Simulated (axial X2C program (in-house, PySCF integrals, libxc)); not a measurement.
## Potential curves of NhO, non-relativistic

All values were computed with an axial X2C code built on PySCF integrals. The Hamiltonian is the X2C one with the speed of light multiplied by 100, which is the non-relativistic limit. Basis: Nh dyall-v2z [11s10p9d5f], O dyall-v2z [5s5p1d] (cores contracted in-house); Gaussian nuclei, density fitting, unrestricted open shells. Masses: Nh 286 u (mass number), O 15.995 u.

State: M_S = 1/2, Λ = 0 (beyond evenly filled blocks: σα). Energies in eV from the fragments at the same level (Nh + O). Fits are polynomials in 1 − R0/R over 0.85 to 1.23 times the lowest point R0.

```
 R (Å)    PBE50
1.9001  -1.6256
1.9874  -2.1819
2.0530  -2.4176
2.1185  -2.5413
2.1840  -2.5823
2.2604  -2.5547
2.3369  -2.4700
2.4352  -2.3069
2.5553  -2.0602
2.7300  -1.6657
```

The state is a single determinant with fixed occupations, the lowest that a limited PBE0 search found. Dissociation energies refer to the lowest single-determinant-based atoms at the same level and basis. Other states lie close and PBE0, whose exact exchange favours high spin, may order them wrongly; the determinant shown need not be the ground state. The nearest other spin-free determinant of the search, M_S = 1/2, Λ = 1, lies 0.21 eV up at the distance of the search.

Q: What are Re, ωe and De at the PBE50 level?

A: At PBE50, non-rel.: Re = 2.192 Å, ωe ≈ 492 cm⁻¹, De = 2.58 eV to Nh + O; Be follows as 0.232 cm⁻¹.

Time and hardware: a run of the calculation behind this (2 atoms in its input) took 5.2 s (wall time) on one thread of Intel Xeon at 2.3 GHz. The host was shared, so the time is rough.
